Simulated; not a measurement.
Md+, configuration [Rn] 5f11 6d1 7s2 (not the ground configuration).

All-electron calculation, scalar-relativistic Kohn-Sham, PBE, spin-polarised, spherical densities, finite nucleus; open shells are filled with parallel spins first (spin-orbit coupling, left out, can overturn this in heavy ions); Fermi nuclear charge, rms radius 5.89 fm (estimated from 0.836 A^(1/3) + 0.57 fm). Program: a radial shooting solver on a logarithmic mesh with Libxc functionals.

Energy parts (Ry):
total: -71215.1983
kinetic: 87499.8400
electron-nucleus: -183619.4282
Hartree: 26024.3903
exchange-correlation: -1120.0004

Orbitals (lengths in bohr, moments of r in powers of bohr; <r^-3> diverges for s and p1/2; r(max) is where P^2 peaks; r(90%) holds 90 % of the orbital's charge):
orbital,occ.,eigenvalue (Ry),<r^-3>,r(max),r(90%)
1s down,1,-10747.66,-,0.006776,0.0221
1s up,1,-10747.66,-,0.006776,0.0221
2s up,1,-2086.606,-,0.04154,0.0777
2s down,1,-2086.603,-,0.04154,0.0777
2p up,3,-1669.689,71450,0.03660,0.0779
2p down,3,-1669.687,71450,0.03660,0.0779
3s up,1,-543.0977,-,0.1184,0.189
3s down,1,-543.0622,-,0.1184,0.189
3p up,3,-429.7645,17990,0.1237,0.202
3p down,3,-429.7264,17990,0.1237,0.202
3d up,5,-345.2438,1817,0.1016,0.190
3d down,5,-345.2131,1817,0.1016,0.190
4s up,1,-146.5487,-,0.2626,0.393
4s down,1,-146.5257,-,0.2627,0.393
4p up,3,-109.6700,4968,0.2854,0.433
4p down,3,-109.6510,4968,0.2855,0.433
4d up,5,-77.46158,465.6,0.2879,0.457
4d down,5,-77.44003,465.5,0.2879,0.457
4f up,7,-45.10884,107.7,0.2458,0.459
4f down,7,-45.07457,107.7,0.2458,0.459
5s up,1,-34.90829,-,0.5333,0.783
5s down,1,-34.80307,-,0.5329,0.782
5p up,3,-23.04403,1295,0.5982,0.896
5p down,3,-22.91234,1299,0.5977,0.895
5d up,5,-11.94197,102.7,0.6654,1.05
5d down,5,-11.79311,103.1,0.6646,1.05
6s up,1,-5.82265,-,1.107,1.71
6s down,1,-5.68918,-,1.108,1.71
6p up,3,-2.97509,209.0,1.340,2.18
6p down,3,-2.86576,205.7,1.344,2.19
5f up,7,-1.78894,13.48,0.7941,1.58
5f down,4,-1.64050,13.41,0.7936,1.60
7s up,1,-0.90023,-,2.751,4.50
7s down,1,-0.85075,-,2.790,4.60
6d up,1,-0.73944,7.149,1.923,3.77
6d down,0,-0.67079,6.682,1.949,3.92

The highest occupied level is 6d up at -10.061 eV. The spin density at the nucleus is -2.69 e/bohr^3 (1s 0.05, 2s -3.38, 3s -18.71, 4s 18.22, 5s -57.68, 6s 33.44, 7s 25.36). Spin moment in Bohr magnetons: 4. The electron density at the nucleus is 1.496e+07 e/bohr^3 (large components only). Summed over all electrons, <r^2> = 74.63 bohr^2, which gives a Langevin (diamagnetic) susceptibility term of -59.1 x 10^-6 cm^3/mol. The density falls to 0.001 e/bohr^3 at r = 4.64 bohr.

Timing: the calculation behind this took 0.58 s on one thread (processor not recorded).
